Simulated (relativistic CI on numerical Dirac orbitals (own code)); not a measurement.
## Line list: Electric-dipole lines, No⁵⁷⁺

Computed by Dirac-Coulomb-Breit CI, separate exchange-only KLI orbitals for each configuration, model QED (radiative potential, 1s self-energy scaled to tabulated hydrogen-like ionisation energies), unscaled Slater integrals (own radial code, finite nucleus).

Configurations in the expansion (outside the closed core [Ar] 3d10): 4s2 4p6 4d9, 4s2 4p6 4d8 4f, 4s2 4p5 4d10, 4s2 4p5 4d9 4f, 4s 4p6 4d10, 4s 4p6 4d9 4f, 4s2 4p6 4d8 5s, 4s2 4p6 4d7 4f 5s, 4s2 4p6 4d8 5p, 4s2 4p6 4d8 5d, 4s2 4p5 4d9 5s. Double excitations out of closed p, d and f shells are left out; levels of such configurations are missing from the list, as are those of other unlisted configurations, and high levels can miss mixing partners.

```
λ vac (nm)                         Lower                         Upper   A (s⁻¹)        gf  Branching (%)
    1.0181        4s2 4p6 4d9 2D_5/2 [1]  4s2 4p6 4d8 5p 4D°_3/2 [188]  1.10e+13  6.85e-01           99.5
    1.0181        4s2 4p6 4d9 2D_5/2 [1]  4s2 4p6 4d8 5p 2F°_7/2 [187]  1.16e+13  1.44e+00           99.6
    1.0213        4s2 4p6 4d9 2D_5/2 [1]  4s2 4p6 4d8 5p 2D°_5/2 [184]  7.58e+12  7.11e-01           99.3
    1.5178  4s2 4p6 4d8 4f 4I°_11/2 [33]   4s2 4p5 4d9 4f 2G_9/2 [194]  8.77e+12  3.03e+00           35.7
    1.5203        4s2 4p6 4d9 2D_3/2 [2]    4s2 4p5 4d10 2P°_1/2 [159]  2.92e+13  2.02e+00          100.0
    1.5276  4s2 4p6 4d8 4f 2K°_13/2 [37]  4s2 4p5 4d9 4f 2I_11/2 [193]  1.60e+13  6.71e+00           61.6
    1.5335  4s2 4p6 4d8 4f 2I°_11/2 [44]   4s2 4p5 4d9 4f 2H_9/2 [198]  1.25e+13  4.39e+00           48.6
    2.5220     4s2 4p5 4d10 2P°_3/2 [29]   4s2 4p5 4d9 4f 2D_5/2 [157]  5.74e+12  3.28e+00           39.5
    2.5537        4s2 4p6 4d9 2D_5/2 [1]   4s2 4p6 4d8 4f 2P°_3/2 [70]  1.16e+13  4.55e+00           98.9
    2.5681        4s2 4p6 4d9 2D_5/2 [1]   4s2 4p6 4d8 4f 2F°_5/2 [69]  3.71e+12  2.20e+00           85.0
    2.5826        4s2 4p6 4d9 2D_5/2 [1]   4s2 4p6 4d8 4f 2F°_7/2 [68]  1.03e+13  8.27e+00          100.0
    2.5922        4s2 4p6 4d9 2D_5/2 [1]   4s2 4p6 4d8 4f 2D°_5/2 [67]  6.41e+12  3.87e+00           94.5
    2.5924        4s2 4p6 4d9 2D_3/2 [2]   4s2 4p6 4d8 4f 2F°_5/2 [84]  1.03e+13  6.22e+00          100.0
    2.6257        4s2 4p6 4d9 2D_3/2 [2]   4s2 4p6 4d8 4f 2D°_3/2 [82]  8.77e+12  3.63e+00          100.0
    2.8061        4s2 4p6 4d9 2D_3/2 [2]   4s2 4p6 4d8 4f 2P°_1/2 [75]  2.90e+12  6.85e-01          100.0
    2.9600    4s2 4p6 4d8 4f 2F°_5/2 [3]    4s2 4p5 4d9 4f 4D_3/2 [98]  1.99e+12  1.04e+00           44.9
    2.9646    4s2 4p6 4d8 4f 4P°_3/2 [4]   4s2 4p5 4d9 4f 4P_1/2 [100]  4.14e+12  1.09e+00           87.0
    2.9736  4s2 4p6 4d8 4f 2H°_11/2 [21]   4s2 4p5 4d9 4f 2G_9/2 [120]  2.12e+12  2.81e+00           50.4
    2.9774  4s2 4p6 4d8 4f 4I°_15/2 [15]  4s2 4p5 4d9 4f 4H_13/2 [116]  3.85e+12  7.17e+00           79.7
    2.9809   4s2 4p6 4d8 4f 2I°_13/2 [6]  4s2 4p5 4d9 4f 2H_11/2 [101]  3.98e+12  6.36e+00           82.6
    2.9878    4s2 4p6 4d8 4f 4F°_7/2 [5]    4s2 4p5 4d9 4f 4F_5/2 [97]  2.19e+12  1.76e+00           50.5
    2.9880  4s2 4p6 4d8 4f 4H°_13/2 [18]  4s2 4p5 4d9 4f 4G_11/2 [118]  2.90e+12  4.66e+00           64.1
    2.9982   4s2 4p6 4d8 4f 4H°_11/2 [9]   4s2 4p5 4d9 4f 4G_9/2 [102]  3.42e+12  4.61e+00           73.4
    2.9987  4s2 4p6 4d8 4f 4G°_11/2 [24]   4s2 4p5 4d9 4f 2G_9/2 [123]  2.20e+12  2.96e+00           54.9
    3.0089    4s2 4p6 4d8 4f 4G°_9/2 [7]    4s2 4p5 4d9 4f 4F_7/2 [99]  3.01e+12  3.27e+00           69.5
    3.0423   4s2 4p6 4d8 4f 2G°_7/2 [26]   4s2 4p5 4d9 4f 2F_5/2 [127]  2.82e+12  2.35e+00           59.4
    3.0486  4s2 4p6 4d8 4f 4I°_13/2 [49]  4s2 4p5 4d9 4f 4H_11/2 [143]  2.16e+12  3.61e+00           65.5
    3.0550  4s2 4p6 4d8 4f 4I°_11/2 [33]   4s2 4p5 4d9 4f 4H_9/2 [132]  1.96e+12  2.74e+00           58.7
    3.0638   4s2 4p6 4d8 4f 2F°_7/2 [28]   4s2 4p5 4d9 4f 2F_7/2 [125]  2.00e+12  2.25e+00           55.8
    3.0664   4s2 4p6 4d8 4f 2F°_5/2 [14]   4s2 4p5 4d9 4f 2F_5/2 [109]  1.82e+12  1.54e+00           50.0
    3.0688  4s2 4p6 4d8 4f 2K°_13/2 [37]  4s2 4p5 4d9 4f 2I_11/2 [133]  2.36e+12  4.00e+00           72.9
    3.0701  4s2 4p6 4d8 4f 2K°_15/2 [54]  4s2 4p5 4d9 4f 2I_13/2 [144]  2.31e+12  4.57e+00           71.8
    3.0726    4s2 4p6 4d8 4f 2F°_5/2 [3]    4s2 4p5 4d9 4f 2D_3/2 [90]  1.18e+12  6.71e-01           45.5
    3.1370        4s2 4p6 4d9 2D_3/2 [2]   4s2 4p6 4d8 4f 2P°_1/2 [72]  2.16e+12  6.38e-01          100.0
    3.1438    4s2 4p6 4d8 4f 4F°_7/2 [5]    4s2 4p5 4d9 4f 4F_7/2 [88]  7.67e+11  9.09e-01           54.5
    3.1439    4s2 4p6 4d8 4f 4G°_9/2 [7]    4s2 4p5 4d9 4f 4G_9/2 [89]  9.47e+11  1.40e+00           65.6
    3.1442        4s2 4p6 4d9 2D_3/2 [2]   4s2 4p6 4d8 4f 2D°_3/2 [71]  1.36e+12  8.08e-01           58.3
    3.1525   4s2 4p6 4d8 4f 4H°_11/2 [9]   4s2 4p5 4d9 4f 4H_11/2 [91]  8.13e+11  1.45e+00           71.7
    3.1619   4s2 4p6 4d8 4f 2H°_9/2 [12]    4s2 4p5 4d9 4f 2H_9/2 [95]  1.39e+12  2.08e+00           63.1
    3.1813  4s2 4p6 4d8 4f 2H°_11/2 [21]  4s2 4p5 4d9 4f 4G_11/2 [104]  1.02e+12  1.86e+00           62.1
    3.1893        4s2 4p6 4d9 2D_3/2 [2]   4s2 4p6 4d8 4f 2F°_5/2 [69]  6.54e+11  5.98e-01           15.0
    3.1916   4s2 4p6 4d8 4f 2I°_13/2 [6]   4s2 4p5 4d9 4f 2I_13/2 [87]  8.83e+11  1.89e+00           82.0
    3.2060        4s2 4p6 4d9 2D_5/2 [1]   4s2 4p6 4d8 4f 2F°_5/2 [27]  1.00e+12  9.26e-01          100.0
    3.2085        4s2 4p6 4d9 2D_5/2 [1]   4s2 4p6 4d8 4f 2G°_7/2 [26]  9.65e+11  1.19e+00          100.0
    3.2178  4s2 4p6 4d8 4f 4I°_15/2 [15]   4s2 4p5 4d9 4f 4I_15/2 [96]  8.54e+11  2.12e+00           80.7
```

Terms are leading LS components. Brackets give the number of a level in order of energy, since labels repeat. The list gives strong lines, with weight on those to low levels, without lines whose two gauges differ by over a factor of 2.5, among the lowest 200 of 793 levels, so that lines to higher ones, which can be the strongest, are missing. Levels whose partners in the same complex of configurations lie outside the list can be far off, and so can their lines. Rates are taken at the computed energies, electric ones in the length gauge.

At this charge energies of transitions that change n are usually good to better than 1 %, and those within a shell (Δn = 0) to a few per cent.

LS names give the leading component of a level, which can be under half, so a name can repeat, a term be missing and a line seem to break the LS rules.

Time and hardware: the run behind this needed 0.95 s on one thread of Intel Xeon Platinum 8375C (Ice Lake). The host was shared, so the time is rough.
